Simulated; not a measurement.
Saddle point of C$_{2}$H$_{6}$F$_{3}$SiZn, doublet (C₂H₆Zn ([CH3][Zn][CH3]) + SiF₃ ([F][Si]([F])[F]) → SiHF₃ ([F][SiH]([F])[F]) + C₂H₅Zn ([CH2][Zn][CH3]); bonds formed: H1–Si5; bonds broken: H1–C2), PBE0-D4/def2-TZVP structure:

```xyz
13
angstrom
H 0.6813 -0.3028 1.1366
C -0.1653 -1.3202 0.4871
Zn -0.9234 -0.4728 -1.0706
C -1.6671 0.4077 -2.6245
Si 1.6693 0.6382 2.0496
F 3.1675 0.1240 2.0215
F 1.2149 0.6643 3.5666
F 1.6827 2.1401 1.5421
H 0.5989 -2.0897 0.3640
H -0.8044 -1.5472 1.3420
H -2.7048 0.7016 -2.4470
H -1.1003 1.3091 -2.8720
H -1.6491 -0.2523 -3.4954
```

Energies are electronic, without zero-point energy. Barriers and step energies count from the start structure reached by relaxing down the imaginary mode; all methods use the PBE0-D4 structures, on which another method's saddle can fall below an end. Basis: def2-TZVPP, with def2-QZVPP for the basis limit; cores frozen in the correlated methods; orbitals are unrestricted. The 3s and 3p shells of Cu and Zn are frozen; filled d shells are correlated. B3LYP uses VWN-RPA correlation. Extrapolation: Hartree–Fock as exp(−7.88 √X), correlation as X^−2.97.

| method | barrier (kcal/mol) | step energy (kcal/mol) |
| --- | --- | --- |
| SPW92 | 10.57 | 10.04 |
| PBE-D4 | 12.01 | 6.52 |
| BLYP-D4 | 11.48 | 3.55 |
| r2SCAN-D4 | 12.86 | 1.66 |
| B97M-V | 12.05 | 0.79 |
| PBE0-D4 | 13.18 | 3.36 |
| B3LYP-D4 | 12.50 | 1.38 |
| r2SCAN0-D4 | 13.84 | 0.39 |
| BHLYP-D4 | 13.66 | -2.62 |
| CAM-B3LYP-D4 | ? | 0.53 |
| wB97X-V | 13.75 | 0.24 |
| wB97M-V | 14.36 | 0.01 |
| B2PLYP | 14.61 | 2.08 |
| PBE-QIDH | 15.54 | 2.23 |
| RPA on PBE | 15.12 | -0.28 |
| HF | ? | -6.60 |
| MP2 | ? | 3.44 |
| CCSD | 15.56 | -1.21 |
| CCSD(T) | 15.13 | 0.05 |

(1) Fill in the withheld barriers. (Judge from chemistry; the value comes from the calculation.)

T1 diagnostic: at most 0.015. ⟨S²⟩ of the unrestricted Hartree–Fock references: 0.75 to 0.78 (a pure state has 0.75).

Results:

(1) Computed: CAM-B3LYP-D4 13.51; HF 19.29; MP2 18.81 kcal/mol. Each is the energy of the saddle less that of the start structure, by the same method.

For comparison, the barrier by CCSD(T) at an estimated basis limit (MP2 extrapolated from triple and quadruple zeta, plus CCSD(T) − MP2 in triple zeta) is 14.84 kcal/mol.

Radical steps of this kind take place in plasma deposition and etching.

Labels in which every atom is bracketed show which atoms are joined, not bond orders.

For scale, one of the runs: CCSD(T)/def2-TZVPP, 345 basis functions, launched by `dft run in.yaml --threads 4 --pin off --events-out ev --progress --plain --max-ram 66560MiB --backend cuda --devices 0, --max-vram 37GiB`. Hardware: 4 CPU threads of an AMD EPYC 7R13 and a share of one NVIDIA H100, shared host. Wall time 56 s; peak host memory 0.93 GiB.
